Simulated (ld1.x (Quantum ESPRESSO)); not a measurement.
# Pseudopotential generation for thallium (Tl): PAW, PBE, fully relativistic.

- Element: Tl
- Generator: ld1.x (Quantum ESPRESSO) 7.5
- Type: PAW
- Functional: PBE
- Relativity: fully relativistic
- Frozen core: [Xe]
- Valence charge: 27
- Reference configuration: 4f14 5d10 6s2 6p1
- Partial waves: 6s (bound): rcut 2.00, rcutus 2.35 bohr; 6s channel at -0.25 Ry: rcut 2.00, rcutus 2.35 bohr; 6p (bound): rcut 2.15, rcutus 3.00 bohr; 6p channel at 2.25 Ry: rcut 2.15, rcutus 3.00 bohr; 5d (bound): rcut 1.90, rcutus 2.20 bohr; 5d channel at 0.2 Ry: rcut 1.90, rcutus 2.20 bohr; 4f (bound): rcut 0.55, rcutus 0.65 bohr; 4f channel at -7.25 Ry: rcut 0.55, rcutus 0.65 bohr
- Local potential: all-electron potential smoothed inside 0.50 bohr (lloc = -1)
- Core correction: a·sin(br)/r model core, default radius (ld1.x builds one for every PAW set, though the input has nlcc=.false.)
- Augmentation charge: PSQ, radius 0.45 bohr

Open shells are filled in proportion to 2j + 1 (rel_dist='average').

Question: Does the generator finish with these settings?

Answer: No. ld1.x (Quantum ESPRESSO) 7.5 stopped with "compute_chi: chi too large beyond r_c": the function χ = (ε − T − V_loc)φ does not vanish beyond the cutoff radius.

Run time: the run behind this lasted 0.24 s of wall time on one thread (processor not recorded).
